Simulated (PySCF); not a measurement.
# ¹⁵N chemical shifts

Method: shielding tensors at PBE0/pcSseg-1 (GIAO), structure optimised with GFN2-xTB, in PySCF 2.14 (gas phase, a single conformation, no relativistic terms, rapidly exchanging positions averaged).

Shieldings were converted by a linear fit to measured shifts: ¹⁵N (scatter 6.3 ppm rms vs CH3NO2, solution or neat liquid). Occasional misses reach two or three times the rms, and more in compound classes unlike the fitted ones.

Question: Give the ¹⁵N shifts of `C#Cc1pcnn1CC`, `COc1cn([SiH](C)C)nn1`, `COc1cnn([SiH](C)C)n1`, `C/C=C1\C[C@@H]1N([SiH3])[SiH3]`.

Answer: 
| compound | environment | δ (ppm) |
| --- | --- | --- |
| [CH:1]#[C:2][c:3]1[p:4][cH:5][n:6][n:7]1[CH2:8][CH3:9] | N6: pyridine-type nitrogen of an azole | -42.4 |
| [CH:1]#[C:2][c:3]1[p:4][cH:5][n:6][n:7]1[CH2:8][CH3:9] | N7: pyrrole-type ring nitrogen | -148.7 |
| [CH3:1][O:2][c:3]1[cH:4][n:5]([SiH:6]([CH3:7])[CH3:8])[n:9][n:10]1 | N9: pyridine-type nitrogen of an azole | -29.1 |
| [CH3:1][O:2][c:3]1[cH:4][n:5]([SiH:6]([CH3:7])[CH3:8])[n:9][n:10]1 | N10: pyridine-type nitrogen of an azole | -57.1 |
| [CH3:1][O:2][c:3]1[cH:4][n:5]([SiH:6]([CH3:7])[CH3:8])[n:9][n:10]1 | N5: pyrrole-type ring nitrogen | -146.3 |
| [CH3:1][O:2][c:3]1[cH:4][n:5][n:6]([SiH:7]([CH3:8])[CH3:9])[n:10]1 | N5: pyridine-type nitrogen of an azole | -43.1 |
| [CH3:1][O:2][c:3]1[cH:4][n:5][n:6]([SiH:7]([CH3:8])[CH3:9])[n:10]1 | N10: pyridine-type nitrogen of an azole | -89.4 |
| [CH3:1][O:2][c:3]1[cH:4][n:5][n:6]([SiH:7]([CH3:8])[CH3:9])[n:10]1 | N6: pyrrole-type ring nitrogen | -154.4 |
| C/C=C1\C[C@@H]1N([SiH3])[SiH3] | nitrogen bonded to C, 2 Si | -384.3 |

Question: Order these by ¹⁵N shift, lowest first.
A. CC(C)n1cpcc1Cl
B. C/C=C/[Si@H]1CC[SiH2]N1
C. Cc1cc(N(C)C)pcp1
D. C=C=C=C(C#N)C(F)(F)F

Answer: B (-382.6 ppm, nitrogen bonded to 2 Si, H, in a 5-membered ring), C (-304.8 ppm, aniline-type nitrogen), A (-189.9 ppm, pyrrole-type ring nitrogen), D (-88.9 ppm, nitrile nitrogen).

Run times: 8 timed runs behind this (PBE0/pcSseg-1 NMR shielding; inputs of 12 to 21 atoms) needed 20 s to 2.1 min of wall time each (median 53 s), on one thread of various AMD EPYC, Arm Neoverse and Intel Xeon processors (where recorded). Some hosts were shared with other jobs, which can slow a run.
